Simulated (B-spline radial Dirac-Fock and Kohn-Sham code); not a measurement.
## Dipole and non-dipole photoemission parameters of Md²⁺ 5p1/2

System: mendelevium as Md²⁺, [Rn] 5f13; threshold 399.5 eV (orbital energy of the model). Model: Dirac-Hartree-Slater photoionisation with a Latter tail; cross sections with all multipoles, angular parameters from the dipole term and its interference with E2. Program: a B-spline atomic structure program.

For linearly polarised light dσ/dΩ = σ/(4π) [1 + β P₂(cos θ) + (δ + γ cos²θ) sin θ cos φ], with θ from the polarisation vector and φ the angle between the beam and the projection of the electron momentum on the plane normal to the polarisation.

| hν (eV) | σ (kb) | β | γ | δ |
| --- | --- | --- | --- | --- |
| 487 | 51.9 | 0.970 | 0.579 | -0.016 |
| 633 | ? | ? | ? | ? |
| 665 | 22.6 | 0.041 | 0.016 | 0.070 |
| 723 | 19.3 | -0.028 | -0.005 | 0.078 |
| 800 | 16.4 | -0.014 | 0.051 | 0.079 |
| 822 | 15.8 | 0.006 | 0.078 | 0.077 |
| 1330 | 9.60 | 0.767 | 0.710 | 0.018 |
| 2000 | 6.53 | 1.279 | 0.806 | -0.015 |
| 2090 | 6.26 | 1.318 | 0.791 | -0.016 |
| 2810 | 4.54 | 1.519 | 0.612 | -0.022 |
| 3920 | 2.97 | 1.645 | 0.339 | -0.022 |
| 4000 | 2.89 | 1.650 | 0.323 | -0.022 |
| 4280 | 2.64 | 1.666 | 0.271 | -0.021 |
| 5960 | 1.64 | 1.710 | 0.071 | -0.019 |
| 6510 | 1.43 | 1.714 | 0.041 | -0.018 |
| 7880 | 1.05 | 1.716 | 0.015 | -0.017 |
| 8220 | 0.975 | 1.715 | 0.017 | -0.017 |
| 11900 | 0.508 | 1.689 | 0.168 | -0.014 |

Task: Give the values at 633 eV.

Result: σ = 25.2 kb, β = 0.119, γ = 0.060, δ = 0.062.

Values without a named source are computed, but for edge energies of neutral atoms, which are taken from tables.
